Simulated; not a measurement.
## Cl2H4N2Sn: structure from calculated spectroscopic constants

These gas-phase data were calculated for one isomer of Cl2H4N2Sn at PBE0-D4/def2-SVP (harmonic, unscaled wavenumbers; equilibrium rotational constants with average atomic masses):

- rotational constants: 1.959, 1.448, 1.205 GHz
- all wavenumbers above 1500 cm⁻¹: 3658, 3658, 3552, 3551, 1533, 1529

Candidates:

(1) `N[NH][SnH]([Cl])[Cl]`, a singlet
(2) `[NH2][Sn]([NH2])([Cl])[Cl]`, a singlet

Q: Assign the data to one candidate and say why.

A: Candidate (2). No mode falls between 1650 and 2000 cm⁻¹, where the Sn–H stretch of (1) would stand.

The same quantities for all candidates:

|  | rotational constants (GHz) | wavenumbers above 1500 cm⁻¹ | E above the lowest, PBE0-D4/def2-SVP (kcal/mol) |
| --- | --- | --- | --- |
| (1) | 1.687, 1.5, 1.11 | 3600, 3588, 3483, 1955, 1668 | 36.6 |
| (2) | 1.959, 1.448, 1.205 | 3658, 3658, 3552, 3551, 1533, 1529 | 0.0 |

Each candidate is one conformer. Atoms past krypton carry core potentials. Programs: an electronic-structure code.

Time and hardware: 4 timed runs behind this (inputs of 9 atoms) took 64 s to 2.3 min of wall time each, on 2 threads of Arm Neoverse V1. The hosts were shared, so the times are rough. The program was a development build.
